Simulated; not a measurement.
Reactions of C3H4BClO3, SMILES `O[B-]1(Cl)OC=CC=[O+]1`.

Gas-phase electronic energies from the program, PBE0-D4/def2-TZVP geometries. CCSD(T)/CBS adds triple-zeta CCSD(T) − MP2 to the extrapolated MP2 energy (def2 sets, frozen cores). This one scheme is used for every species, atoms too. For atomizations the MP2-based limit and the directly extrapolated one differ by several kJ/mol either way, and by 10 to 25 for some Ge, Se and Sn compounds, so smaller differences from it don't rank the levels. Double bonds are as drawn, so ΔE can hold a change between cis and trans. Open shells (•) are unrestricted, without spin–orbit coupling. Spin–orbit coupling would lower the free atoms: a little for B, C, Cl, O. Bonds to Ti are less sure, by a few kJ/mol each and by 10 to 20 or more in all where they break to atoms, as the def2 sets lack core-valence functions. Scalar relativity is left out up to krypton. Each species was taken in one conformer, which may not be the lowest.

(1) Order these by ΔE at CCSD(T)/CBS, lowest first. (Best estimate.)
A. `O[B-]1(Cl)OC=CC=[O+]1` + `SS` → `O=CSS` + `C=COB(O)Cl`
B. `O[B-]1(Cl)OC=CC=[O+]1` + `C=N` → `N=CB(O)Cl` + `O=C/C=C\O`
C. `O[B-]1(Cl)OC=CC=[O+]1` → B• + 3 C• + Cl• + 4 H• + 3 O•
D. `O[B-]1(Cl)OC=CC=[O+]1` + `N[SiH3]` → `N[SiH2]B(O)Cl` + `O=C/C=C\O`
E. `O[B-]1(Cl)OC=CC=[O+]1` + `[CH3][Ti]([OH])([OH])[F]` → `[CH3][Ti-]1([OH])([F])[O]C=CC=[O+]1` + `OB(O)Cl`
F. `O[B-]1(Cl)OC=CC=[O+]1` + CH₃OH → `COB(O)Cl` + `O=C/C=C\O`
G. `O[B-]1(Cl)OC=CC=[O+]1` + `BS` → `BSB(O)Cl` + `O=C/C=C\O`

Largest T1 diagnostic: 0.023, for `[CH3][Ti-]1([OH])([F])[O]C=CC=[O+]1`.

Answers

(1) E (-51.3 kJ/mol), F (-7.5 kJ/mol), A (+38.9 kJ/mol), G (+81.9 kJ/mol), B (+109.6 kJ/mol), D (+140.3 kJ/mol), C (+5450.6 kJ/mol).

Wall-clock times of runs on species here (4 to 16 atoms): PBE0-D4/def2-TZVP relaxation (16 runs), 4 s to 2 min each on 2 to 8 threads, plus one NVIDIA H100 GPU for 2 of the runs; PBE0-D4/def2-TZVP vibrational analysis (13 runs), 8 s to 4 min each on 2 to 8 threads, plus one NVIDIA H100 GPU for one of the runs. They ran on various AMD EPYC, Arm Neoverse and Intel Xeon processors (where recorded). Some hosts and some GPUs were shared, so the times are rough. The program was a development build.
